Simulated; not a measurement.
C3H6Si can be A, `C#CC[SiH3]`, or B, `CC1=C[SiH2]1`.

Calculated with an electronic-structure code (gas phase, PBE0-D4/def2-TZVP geometries, no zero-point term in ΔE). CCSD(T)/CBS adds triple-zeta CCSD(T) − MP2 to the extrapolated MP2 energy (def2 sets, frozen cores). DFT in def2-TZVPP. B3LYP here is the variant with VWN-RPA as its local correlation; programs differ in this.

Question: Which is lower in electronic energy at CCSD(T)/CBS, and by how much? (Estimate.)

Answer: the program gave: B, by 2.2 kJ/mol.

Question: Give E(B) − E(A) in kJ/mol with MP2/def2-TZVPP, B2PLYP, BLYP-D4, B3LYP-D4, PBE0-D4, LDA (SPW92), ωB97M-V. (Estimate.)

Answer: The calculation gave: MP2/def2-TZVPP -0.2, B2PLYP 1.2, BLYP-D4 1.5, B3LYP-D4 -2.0, PBE0-D4 -24.2, LDA (SPW92) -35.1, ωB97M-V -9.7. The order is the other way round with B2PLYP, BLYP-D4.

Question: Does the order hold for the free energy at 298.15 K (harmonic terms from PBE0-D4)? (An estimate is asked.)

Answer: the program gave: No: G(B) − G(A) = +9.8 kJ/mol.

Largest T1 diagnostic: 0.012.

From BLYP to BHLYP (50 % exact exchange), in def2-TZVPP and without D4, E(B) − E(A) moves by −3.7 kJ/mol. Leaving LDA and LC-ωPBE aside and taking each functional with its dispersion term where it has one, the values, not all of them listed here, spread over 26.3 kJ/mol, from B97M-V to BLYP-D4. LDA lies −12.8 kJ/mol from PBE without D4.

Wall times of runs on species here (10 atoms): BLYP-D4/def2-TZVPP single point (2 runs), 1.7 to 2.5 s each; B3LYP-D4/def2-TZVPP single point (2 runs), 3.6 to 4.7 s each; wB97M-V/def2-TZVPP single point (2 runs), 8.5 to 13 s each; PBE0-D4/def2-TZVP vibrational analysis (2 runs), 1.9 to 2.2 min each. They ran on 2 threads of AMD EPYC 9R14 or Arm Neoverse V2. The hosts were shared, and the program was a development build.
